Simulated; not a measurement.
Species: Yb2+. Configuration: [Xe] 4f14.

All-electron calculation, scalar-relativistic Kohn-Sham, PBE, spin-unpolarised, spherical densities, finite nucleus; Fermi nuclear charge, rms radius 5.3108 fm. Program: a radial shooting solver on a logarithmic mesh with Libxc functionals.

Energy parts (eV):
part                      energy
total                 -382522.74
kinetic                416752.11
electron-nucleus      -940545.68
Hartree                149228.92
exchange-correlation    -7958.09

Orbitals (lengths in bohr, moments of r in powers of bohr; <r^-3> diverges for s and p1/2; r(max) is where P^2 peaks):
[
 {"orbital": "1s", "occ.": "2", "eigenvalue (eV)": "-61241.83", "<1/r>": "80.62", "<r^2>": "0.0005300", "r(max)": "0.01237", "<r^-3>": "-"},
 {"orbital": "2s", "occ.": "2", "eigenvalue (eV)": "-10388.53", "<1/r>": "18.80", "<r^2>": "0.008211", "r(max)": "0.07059", "<r^-3>": "-"},
 {"orbital": "2p", "occ.": "6", "eigenvalue (eV)": "-9158.971", "<1/r>": "17.26", "<r^2>": "0.006714", "r(max)": "0.05756", "<r^-3>": "15970"},
 {"orbital": "3s", "occ.": "2", "eigenvalue (eV)": "-2352.799", "<1/r>": "6.945", "<r^2>": "0.05369", "r(max)": "0.1994", "<r^-3>": "-"},
 {"orbital": "3p", "occ.": "6", "eigenvalue (eV)": "-1982.010", "<1/r>": "6.466", "<r^2>": "0.05419", "r(max)": "0.1966", "<r^-3>": "3484"},
 {"orbital": "3d", "occ.": "10", "eigenvalue (eV)": "-1530.218", "<1/r>": "6.123", "<r^2>": "0.04509", "r(max)": "0.1603", "<r^-3>": "458.0"},
 {"orbital": "4s", "occ.": "2", "eigenvalue (eV)": "-474.5429", "<1/r>": "2.934", "<r^2>": "0.2689", "r(max)": "0.4551", "<r^-3>": "-"},
 {"orbital": "4p", "occ.": "6", "eigenvalue (eV)": "-352.8298", "<1/r>": "2.677", "<r^2>": "0.3058", "r(max)": "0.4763", "<r^-3>": "789.9"},
 {"orbital": "4d", "occ.": "10", "eigenvalue (eV)": "-192.5279", "<1/r>": "2.366", "<r^2>": "0.3646", "r(max)": "0.4910", "<r^-3>": "87.35"},
 {"orbital": "4f", "occ.": "14", "eigenvalue (eV)": "-17.6357", "<1/r>": "1.735", "<r^2>": "0.8353", "r(max)": "0.4835", "<r^-3>": "12.32"},
 {"orbital": "5s", "occ.": "2", "eigenvalue (eV)": "-69.7029", "<1/r>": "1.097", "<r^2>": "1.643", "r(max)": "1.071", "<r^-3>": "-"},
 {"orbital": "5p", "occ.": "6", "eigenvalue (eV)": "-42.1536", "<1/r>": "0.9041", "<r^2>": "2.363", "r(max)": "1.233", "<r^-3>": "95.35"}
]

The highest occupied level is 4f at -17.636 eV. The density falls to 0.001 e/bohr^3 at r = 3.30 bohr. For comparison, the ionisation energy in NIST's Atomic Spectra Database is 25.05 eV (semi-empirical). In exact Kohn-Sham theory the highest level is minus the ionisation energy, but local and semilocal functionals leave it too shallow, through self-interaction and a potential that decays too fast; potentials with the right tail come closer. The electron density at the nucleus is 1.085e+06 e/bohr^3 (large components only).

Run on one thread of a shared host, so times are rough (Arm Neoverse N1): 0.2 s of CPU time, 0.2 s wall, 17 iterations on 2254 mesh points.
